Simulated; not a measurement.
Question: Es39+, configuration [Kr] 4d10 4f14 (the NIST ground configuration). All-electron calculation, Dirac Kohn-Sham, relativistic LDA (MacDonald-Vosko exchange, VWN5 correlation), spin-unpolarised, spherical densities, finite nucleus; Fermi nuclear charge, rms radius 5.85 fm (estimated from 0.836 A^(1/3) + 0.57 fm). Program: a radial shooting solver on a logarithmic mesh with Libxc functionals. Some entries of the table are withheld. Estimate them.

orbital,occ.,eigenvalue (eV),<r^2> (bohr^2)
1s1/2,2,-138832.3,0.0002138
2s1/2,2,-27792.48,0.003104
2p1/2,2,(1),0.002098
2p3/2,4,(2),0.003249
3s1/2,2,-8150.102,(3)
3p1/2,2,-7763.051,(4)
3p3/2,4,-6472.470,(5)
3d3/2,4,-5864.058,(6)
3d5/2,6,-5611.400,(7)
4s1/2,2,-3077.375,0.08960
4p1/2,2,-2896.595,0.08802
4p3/2,4,-2535.946,0.1117
4d3/2,4,(8),0.1072
4d5/2,6,(9),0.1140
4f5/2,6,-1806.886,(10)
4f7/2,8,-1787.758,(11)
5s1/2,0,-1556.426,0.3086
5p1/2,0,-1474.942,0.3170
5p3/2,0,-1348.349,0.3783

Answer: 
(1) 2p1/2 eigenvalue (eV): -26961.45
(2) 2p3/2 eigenvalue (eV): -21500.25
(3) 3s1/2 <r^2> (bohr^2): 0.02005
(4) 3p1/2 <r^2> (bohr^2): 0.01782
(5) 3p3/2 <r^2> (bohr^2): 0.02377
(6) 3d3/2 <r^2> (bohr^2): 0.01760
(7) 3d5/2 <r^2> (bohr^2): 0.01916
(8) 4d3/2 eigenvalue (eV): -2249.757
(9) 4d5/2 eigenvalue (eV): -2183.372
(10) 4f5/2 <r^2> (bohr^2): 0.09923
(11) 4f7/2 <r^2> (bohr^2): 0.1022

Timing: the run behind this needed 0.14 s on one thread (processor not recorded).
